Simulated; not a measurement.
## Match the barriers

Saddle point of C$_{2}$H$_{8}$AlN, singlet (C₂H₈AlN ([CH3][Al]([CH3])[NH2]) → CH₄AlN ([CH3][Al][NH]) + CH₄; bonds formed: C2–H4; bonds broken: Al1–C2, N3–H4), PBE0-D4/def2-TZVP structure:

| atom | x (Å) | y (Å) | z (Å) |
| --- | --- | --- | --- |
| Al1 | -0.1573 | -0.6327 | -0.2664 |
| C2 | 0.4249 | 0.7380 | 1.3401 |
| N3 | -0.0534 | -1.8955 | 0.8440 |
| H4 | 0.2777 | -0.5425 | 1.4437 |
| C5 | -0.4291 | 0.3296 | -1.9326 |
| H6 | -0.4550 | 1.3830 | 1.2568 |
| H7 | 1.2527 | 1.1663 | 0.7650 |
| H8 | 0.7366 | 0.7793 | 2.3874 |
| H9 | -0.1502 | -2.8871 | 0.9790 |
| H10 | -1.0431 | 1.2228 | -1.7881 |
| H11 | -0.9284 | -0.3103 | -2.6650 |
| H12 | 0.5243 | 0.6489 | -2.3638 |

Computed with an electronic-structure code (basis: def2-TZVPP, with def2-QZVPP for the basis limit); correlated methods freeze the cores. Extrapolation: Hartree–Fock as exp(−7.88 √X), correlation as X^−2.97. Four methods, as single points on the PBE0-D4 structures, gave these electronic barriers from the start structure: 283.6, 298.7, 333.1, 379.2 kJ/mol.

Task: The methods were, in alphabetical order, BHLYP-D4, BLYP-D4, HF, PBE0-D4. Which gave which? (Judge from chemistry; the calculation decides.)

Result: By the calculation: BLYP-D4 283.6; PBE0-D4 298.7; BHLYP-D4 333.1; HF 379.2 kJ/mol. For comparison, CCSD(T) at an estimated basis limit (MP2 extrapolated from triple and quadruple zeta, plus CCSD(T) − MP2 in triple zeta) gives 307.4 kJ/mol.

The T1 diagnostic stays at or below 0.020.

Labels in which every atom is bracketed show which atoms are joined, not bond orders.

For scale, one of the runs: CCSD(T)/def2-TZVPP, 247 basis functions, launched by `dft run in.yaml --threads 4 --pin off --events-out ev --progress --plain --max-ram 9574MiB`. Hardware: 4 CPU threads of an Intel Xeon Platinum 8488C, shared host. Wall time 50 s; peak host memory 5 GiB.
